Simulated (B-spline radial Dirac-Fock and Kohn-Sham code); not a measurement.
# Core and valence levels of Th⁺

System: Th⁺, [Rn] 6d3 (an excited configuration); nuclear rms radius 5.7848 fm (A = 232).

Model: Dirac-Fock (average of configuration) total-energy differences with a finite nucleus, the Breit interaction including its frequency dependence, and self-energy and vacuum-polarisation corrections. Program: a radial finite-basis atomic code. Correlation and solid-state effects are left out. Energies are counted from the vacuum level.

All terms are in eV, carry their sign (relaxation lowers the binding energy) and add up to the binding energy; ⟨r⟩ is the mean radius of the orbital in the initial state.

| subshell | −ε (Koopmans) | relaxation | Gaunt | retardation | self-energy | vacuum polarisation | binding energy | ⟨r⟩ (bohr) |
| --- | --- | --- | --- | --- | --- | --- | --- | --- |
| K | 110439.9 | -102.88 | -491.74 | 47.31 | -312.34 | 75.53 | 109655.8 | 0.014 |
| L1 | 20645.6 | -61.65 | -58.90 | 4.51 | -50.26 | 11.67 | 20491.0 | 0.058 |
| L2 | 19866.0 | -67.34 | -99.75 | 9.72 | -3.83 | 1.24 | 19706.0 | 0.048 |
| L3 | 16428.8 | -61.65 | -63.93 | 15.02 | -4.53 | -0.36 | 16313.4 | 0.057 |
| M1 | 5259.2 | -34.73 | -11.39 | 0.84 | -11.78 | 2.71 | 5204.8 | 0.152 |
| M2 | 4906.1 | -36.28 | -19.49 | 1.56 | -1.18 | 0.32 | 4851.1 | 0.143 |
| M3 | 4110.4 | -33.15 | -12.00 | 2.99 | -1.18 | -0.11 | 4067.0 | 0.161 |
| M4 | 3550.3 | -36.79 | -8.62 | 0.82 | 0.78 | -0.12 | 3506.4 | 0.139 |
| M5 | 3388.3 | -35.75 | -5.98 | 0.90 | 0.37 | -0.12 | 3347.7 | 0.144 |
| N1 | 1370.2 | -15.93 | -2.47 | 0.18 | -3.09 | 0.72 | 1349.6 | 0.331 |
| N2 | 1211.2 | -16.05 | -4.39 | 0.33 | -0.24 | 0.08 | 1190.9 | 0.330 |
| N3 | 1003.5 | -14.42 | -2.39 | 0.69 | -0.24 | -0.04 | 987.1 | 0.365 |
| N4 | 747.9 | -14.63 | -1.27 | 0.09 | 0.24 | -0.04 | 732.3 | 0.363 |
| N5 | 709.2 | -14.14 | -0.65 | 0.12 | 0.14 | -0.04 | 694.6 | 0.374 |
| N6 | 372.7 | -14.82 | 0.23 | -0.11 | 0.21 | -0.03 | 358.2 | 0.367 |
| N7 | 362.9 | -14.56 | 0.51 | -0.10 | 0.17 | -0.03 | 348.9 | 0.372 |
| O1 | 319.1 | -6.43 | -0.44 | 0.02 | -0.72 | 0.17 | 311.7 | 0.702 |
| O2 | 256.1 | -6.19 | -0.82 | 0.05 | -0.02 | 0.01 | 249.1 | 0.733 |
| O3 | 208.6 | -5.53 | -0.37 | 0.13 | -0.02 | -0.01 | 202.8 | 0.808 |
| O4 | 112.7 | -4.93 | -0.06 | -0.01 | 0.07 | -0.01 | 107.8 | 0.913 |
| O5 | 105.6 | -4.74 | 0.04 | 0.00 | 0.05 | -0.01 | 100.9 | 0.941 |
| P1 | 60.44 | -2.01 | -0.07 | 0.00 | -0.15 | 0.03 | 58.26 | 1.569 |
| P2 | 40.41 | -1.72 | -0.12 | 0.00 | 0.00 | 0.00 | 38.57 | 1.738 |
| P3 | 31.91 | -1.36 | -0.04 | 0.02 | 0.00 | 0.00 | 30.52 | 1.950 |
| P4,5 | 10.46 | -0.44 | 0.01 | 0.00 | 0.01 | 0.00 | 10.03 | 3.083 |

For the deepest level, K (1s), the Breit terms make up -0.405 % of the binding energy, QED -0.216 % and orbital relaxation -0.094 %.

Values without a named source are computed, but for edge energies of neutral atoms, which are taken from tables.
